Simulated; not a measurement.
One change: `OB(O)CF` becomes `COB(O)O`.

PBE0-D4/def2-TZVP geometries, multiplicity 1. Each molecule was computed in one conformer, which needn't be the lowest.

```tsv
property	`OB(O)CF`
HOMO energy (ωB97M-V/def2-TZVPP) / eV	-11.24
size of the dipole moment (PBE/def2-TZVPP) / D	3.58
ideal-gas entropy at 298 K and 1 bar (rigid rotor, harmonic PBE0-D4/def2-TZVP) / J/(mol·K)	316
HOMO energy (B3LYP/def2-TZVPP) / eV	-8.60
HOMO–LUMO gap (B3LYP/def2-TZVPP) / eV	8.33
HOMO energy (PBE/def2-TZVPP) / eV	-7.10
```

Question: Give the same properties after the change, and the shifts. (Best estimate.)

Answer: the program gave:
```tsv
property	`COB(O)O`	shift
HOMO energy (ωB97M-V/def2-TZVPP) / eV	-10.85	0.39
size of the dipole moment (PBE/def2-TZVPP) / D	0.24	-3.34
ideal-gas entropy at 298 K and 1 bar (rigid rotor, harmonic PBE0-D4/def2-TZVP) / J/(mol·K)	322	6
HOMO energy (B3LYP/def2-TZVPP) / eV	-8.18	0.42
HOMO–LUMO gap (B3LYP/def2-TZVPP) / eV	8.55	0.22
HOMO energy (PBE/def2-TZVPP) / eV	-6.81	0.29
```

With PBE0 the HOMO rises by 0.41 eV and the LUMO rises by 0.61 eV, so the gap widens by about 0.20 eV. PBE moves the HOMO by 0.29 eV and ωB97M-V by 0.39 eV. The zero-point energy changes by 35.0 kJ/mol with +3 modes. Dipoles are sizes alone; their direction can turn.

B3LYP here is the variant with VWN-RPA as its local correlation; programs differ in this.

Positive LUMOs are unbound, so they and the gaps depend on the basis.

Wall times of runs on species here (9 to 10 atoms): PBE0-D4/def2-TZVPP single point (2 runs), 1.5 to 3.3 s each; B97M-V/def2-TZVPP single point (2 runs), 5.5 to 12 s each; PBE0-D4/def2-TZVP relaxation (2 runs), 29 to 59 s each; PBE0-D4/def2-TZVP vibrational analysis (2 runs), 72 s to 2.3 min each. They ran on 2 to 4 threads of Arm Neoverse V1 or Arm Neoverse V2. The hosts were shared with other jobs. The program was a development build.
